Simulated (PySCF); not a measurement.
Here is a job for PySCF.
```python
from pyscf import gto, scf, mcscf, mrpt
import numpy

mol = gto.M(
    atom='''
N    -1.11073356   -0.21234383    0.02998486
N    -0.06984713    0.37123368   -0.09875693
O     1.03300810   -0.13902863    0.06017555
''',
    basis='cc-pvdz',
    spin=2,
    verbose=4,
)

mf = scf.ROHF(mol)
mf.kernel()
mc = mcscf.CASCI(mf, 4, 4)
mc.fix_spin_(ss=2.0)
mc.kernel()
occ = numpy.linalg.eigvalsh(mc.fcisolver.make_rdm1(mc.ci, mc.ncas, mc.nelecas))[::-1]
ss = mc.fcisolver.spin_square(mc.ci, mc.ncas, mc.nelecas)[0]
print('natural occupations', occ.round(4), ' <S^2>', round(ss, 4))
e2 = mrpt.NEVPT(mc).kernel()
print('E(NEVPT2) = %.10f' % (mc.e_tot + e2))
```

What does this run give for the SCF-reference dipole moment, nuclear repulsion energy, total energy, NEVPT2 correction?


```
Property                            Value
---------------------------  ------------
SCF-reference dipole moment        0.57 D
nuclear repulsion energy       59.5983 Eh
total energy                 -184.0837 Eh
NEVPT2 correction              -0.4423 Eh
```

These values belong to the state on which the SCF converged, which isn't shown to be the lowest.
